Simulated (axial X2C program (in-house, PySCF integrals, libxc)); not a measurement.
**CfH: cheaper levels and CCSD(T), 2c**

Calculated with an axial X2C code built on PySCF integrals. Two-component (2c) means X2C with spin–orbit coupling and atomic mean-field two-electron Coulomb and Gaunt terms. Basis: Cf dyall-cv3z [15s17p11d8f4g], H dyall-v3z [6s2p1d] (cores contracted in-house); Gaussian nuclei, density fitting, unrestricted open shells. Masses: Cf 251.080 u, H 1.008 u.

State: Ω = 17/2 (⟨Sz⟩ = 2.33, ⟨Lz⟩ = 6.17 at HF); fragments Cf + H.

```
    level  Re (Å)  ωe (cm⁻¹)  De (eV)
     PBE0   2.064     1261.6      n/a
       HF   2.145     1228.8     1.12
      MP2   2.044     1302.3     1.11
     CCSD   2.093     1235.1     1.42
BHandHLYP   2.087     1253.1      n/a
    B97-3   2.091     1201.4      n/a
   PBEsol   2.043     1256.9      n/a
```

Correlated methods: 21 electrons correlated (number of frozen shells: Cf 5 s, 4 p, 3 d, 1 f; H none), 283 virtual spin orbitals or spinors in MP2, 140 natural virtuals in coupled cluster.

CCSD(T), same Hamiltonian and basis:

Re = 2.084 Å, ωe = 1235.5 cm⁻¹, De = 1.36 eV; T1 = 0.018 (Lee–Taylor normalisation).

Problem. Give the differences from CCSD(T) in the columns below.

Solution. 

```
    level  ΔRe (Å)  Δωe (cm⁻¹)  ΔDe (eV)
     PBE0   -0.020          26       n/a
       HF    0.061          -7     -0.24
      MP2   -0.040          67     -0.25
     CCSD    0.009           0      0.06
BHandHLYP    0.003          18       n/a
    B97-3    0.007         -34       n/a
   PBEsol   -0.041          21       n/a
```

The state is a single determinant with fixed occupations, the lowest that a limited PBE0 search found. Dissociation energies refer to the lowest single-determinant-based atoms at the same level and basis. De is not given where an atomic determinant may have missed its ground term or J level, or where the truncated virtual space spoils (T). Density functionals use the spin component along the axis (collinear). Coupled cluster ran in a truncated set of natural virtual spinors; the MP2 energy of the rest was added. (T) has no such correction and the atoms are truncated less, which lowers De at CCSD(T) by a hundredth of an eV or more. The functionals have no current-density term, which raises determinants with orbital currents, atoms included. With several unpaired electrons one determinant need not be a pure state. At some level and bond length an empty orbital lies below a filled one. Some points did not converge and are left out. The stretched end of a curve changes character and is left out. The lowest spin-free determinant has another configuration (M_S = 5/2, Λ = 3), so the order of states is uncertain and this need not be the ground state.

Cost: 7 timed runs behind this (inputs of 2 atoms) needed 3.8 s to 6.1 min of wall time each (median 8.2 s), on 2 threads of Arm Neoverse V2. The hosts were shared, so the times are rough.
